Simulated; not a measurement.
A set of 12 reactions (ligand exchange), with CCSD(T)/CBS values in kJ/mol:

```tsv
reaction	ΔE
`O[SiH](O)C[SiH2]F` + HCl → `O[SiH](O)C[SiH2]Cl` + H–F	33.6
`B[SiH](Cl)Br` + `[AlH2][SH]` → `B[S][AlH2]` + `Cl[SiH2]Br`	-102.8
`[CH3][SnH2][CH]=O` + `N=CO` → `[CH3][SnH2][O]C=N` + `C=O`	-48.4
`[CH3][W](=[O])(=[O])[Cl]` + HCl → `[O]=[W](=[O])([Cl])[Cl]` + CH₄	-128.0
`[CH3][Ge]([NH2])([OH])[F]` + H₂S → `[CH3][Ge]([NH2])([F])[SH]` + H₂O	-4.2
`BC(=C)CI` + `CBS` → `BSBC` + `C=CCI`	-49.1
`FBC[SiH3]` + `C=N` → `C=NBC[SiH3]` + H–F	39.7
`[Cl][SnH2][Si](Cl)(Cl)Cl` + `O[SiH3]` → `[SiH3][O][SnH2][Cl]` + `Cl[SiH](Cl)Cl`	-22.1
`FBC[SiH3]` + `BO` → `BOBF` + `C[SiH3]`	-100.9
`BC([SiH3])[SiH2]Cl` + `[OH][GaH][Br]` → `[SiH3][O][GaH][Br]` + `BC[SiH2]Cl`	-80.6
`COB(C)F` + `CCO` → `CCOB(C)F` + CH₃OH	-7.7
`[O]=[Nb]([F])([Cl])[Cl]` + HCl → `[O]=[Nb]([Cl])([Cl])[Cl]` + H–F	-0.2
```

Gas-phase electronic energies from the program, PBE0-D4/def2-TZVP geometries. CBS: MP2 limit from def2 TZ/QZ plus the TZ coupled-cluster correction, frozen cores. This one scheme is used for every species. DFT in def2-TZVPP. B3LYP here is the variant with VWN-RPA as its local correlation; programs differ in this. def2 core potentials past Kr. For Br, Ga, Ge, I, Nb, Sn, W outer-core shells are correlated without core-valence functions, which leaves a few kJ/mol of doubt a bond. Scalar relativity is left out up to krypton. Each species was taken in one conformer, which may not be the lowest. Close contacts that the SMILES don't draw, and that count in the energies: Br···B 2.50 Å in `B[SiH](Cl)Br`.

(1) Give the mean, mean absolute and largest difference (level minus CCSD(T)/CBS, kJ/mol) for: PBE-D4, r2SCAN-D4, PBE0-D4, ωB97X-V, ωB97M-V, B2PLYP, PBE, r2SCAN, PBE0, B3LYP, HF/def2-TZVPP, CCSD/def2-TZVPP, CCSD(T)/def2-TZVPP, HF/CBS(def2). (An estimate is asked.)

The largest T1 diagnostic in the set is 0.023, for `[CH3][W](=[O])(=[O])[Cl]` (customary mark 0.02).

CCSD(T)/CBS is a level of theory with its own doubt, and the functionals carry their triple-zeta basis error, so these figures describe this set and don't rank the functionals.

## Answers

(1) The program gave:
| level | mean | mean absolute | largest |
| --- | --- | --- | --- |
| PBE-D4 | 5.2 | 10.8 | 21.5 |
| r2SCAN-D4 | 2.4 | 5.2 | 12.7 |
| PBE0-D4 | 3.3 | 7.3 | 17.6 |
| ωB97X-V | 3.4 | 4.1 | 18.7 |
| ωB97M-V | 3.6 | 3.7 | 14.0 |
| B2PLYP | 0.3 | 5.2 | -11.3 |
| PBE | 5.8 | 9.7 | 18.9 |
| r2SCAN | 2.6 | 5.3 | 13.6 |
| PBE0 | 3.8 | 6.3 | 15.9 |
| B3LYP | 2.4 | 6.6 | 16.7 |
| HF/def2-TZVPP | -2.3 | 16.2 | -34.9 |
| CCSD/def2-TZVPP | 2.2 | 4.9 | 9.1 |
| CCSD(T)/def2-TZVPP | 1.8 | 2.5 | 4.9 |
| HF/CBS(def2) | -2.9 | 17.2 | -36.5 |

Wall times of runs on species here (2 to 14 atoms): PBE-D4/def2-TZVPP single point (43 runs), 0.2 to 14 s each on 2 to 4 threads, plus one NVIDIA H100 GPU for 4 of the runs; B97M-V/def2-TZVPP single point (33 runs), 0.45 to 17 s each on 2 to 4 threads, plus one NVIDIA H100 GPU for one of the runs; wB97M-V/def2-TZVPP single point (43 runs), 0.55 to 21 s each on 2 to 4 threads, plus one NVIDIA H100 GPU for 4 of the runs; PBE0-D4/def2-TZVP vibrational analysis (32 runs), 0.8 s to 3.2 min each on 2 to 4 threads. They ran on various AMD EPYC, Arm Neoverse and Intel Xeon processors (where recorded). Some hosts and some GPUs were shared, so the times are rough. The program was a development build.
